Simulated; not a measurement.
Problem. All-electron atom: Hs9+ in [Xe] 4f14 5d10 5f13 6s1 6p6 7s1 (not the ground configuration). Method: Dirac Kohn-Sham, AM05, spin-unpolarised, spherical densities, point nucleus; open shells are shared between the two j in proportion to 2j + 1; computed with a radial shooting solver on a logarithmic mesh with Libxc functionals.

Spin-orbit splittings of the eigenvalues, e(l+1/2) - e(l-1/2), with zeta = 2 splitting/(2l+1) and mean radii in bohr:

| shell | occ. | splitting (eV) | zeta (eV) | <r> j=l-1/2 | <r> j=l+1/2 |
|---|---|---|---|---|---|
| 2p | 6 | 8856 | 5904 | 0.03384 | 0.04656 |
| 3p | 6 | 2125 | 1416 | 0.1056 | 0.1283 |
| 3d | 10 | 378.0 | 151.2 | 0.1095 | 0.1158 |
| 4p | 6 | 596.7 | 397.8 | 0.2403 | 0.2824 |
| 4d | 10 | 99.58 | 39.83 | 0.2742 | 0.2856 |
| 4f | 14 | 28.85 | 8.243 | 0.2654 | 0.2708 |
| 5p | 6 | 166.8 | 111.2 | 0.4968 | 0.5808 |
| 5d | 10 | 24.14 | 9.658 | 0.6189 | 0.6446 |
| 5f | 13 | ? | ? | 0.7620 | 0.7782 |
| 6p | 6 | 36.77 | 24.52 | 1.056 | 1.236 |

Estimate the 5f splitting.

Solution. 4.829 eV (zeta = 1.380 eV).

The run behind this took 0.28 s on one thread (processor not recorded).
